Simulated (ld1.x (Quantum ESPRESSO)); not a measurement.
Building the PAW potential for Mo (PBEsol, scalar-relativistic).

```json
{
  "Element": "molybdenum (Mo)",
  "Generator": "ld1.x (Quantum ESPRESSO) 7.5",
  "Type": "PAW",
  "Functional": "PBEsol",
  "Relativity": "scalar-relativistic",
  "Frozen core": "[Kr]",
  "Valence charge": "6",
  "Reference configuration": "4d5 5s1 5p0",
  "Partial waves": "5s (bound): rcut 2.00, rcutus 2.30 bohr; 5s channel at 0.35 Ry: rcut 2.00, rcutus 2.30 bohr; 5p (bound, empty): rcut 3.20, rcutus 3.90 bohr; 5p channel at 0.35 Ry: rcut 3.20, rcutus 3.90 bohr; 4d (bound): rcut 1.70, rcutus 2.25 bohr; 4d channel at 0.8 Ry: rcut 1.70, rcutus 2.25 bohr",
  "Local potential": "all-electron potential smoothed inside 2.95 bohr (lloc = -1)",
  "Core correction": "Bessel-smoothed model core inside 1.85 bohr",
  "Augmentation charge": "BESSEL, radius 1.30 bohr"
}
```

All-electron outer shells of the reference configuration (PBEsol, scalar-relativistic, ld1.x):

| shell | level (eV) | outermost node (bohr) | outermost maximum (bohr) |
| --- | --- | --- | --- |
| 4s | -64.30 | 0.51 | 0.99 |
| 4p | -38.46 | 0.52 | 1.06 |
| 5s | -4.12 | 1.34 | 2.93 |
| 4d | -3.77 | 0.53 | 1.38 |
| 5p | -1.01 | 1.54 | 4.05 |

(1) Is a potential produced?

Answers

(1) No. ld1.x (Quantum ESPRESSO) 7.5 stopped with "run_pseudo: Errors in PS-KS equation": the pseudo-atom solver did not find the valence states with the expected number of nodes, which is the usual sign of a ghost state. Before that it printed "Warning: n=1, l=0 expected 0 nodes, found 1".

Cost: the calculation behind this lasted 0.73 s of wall time on one thread (processor not recorded).
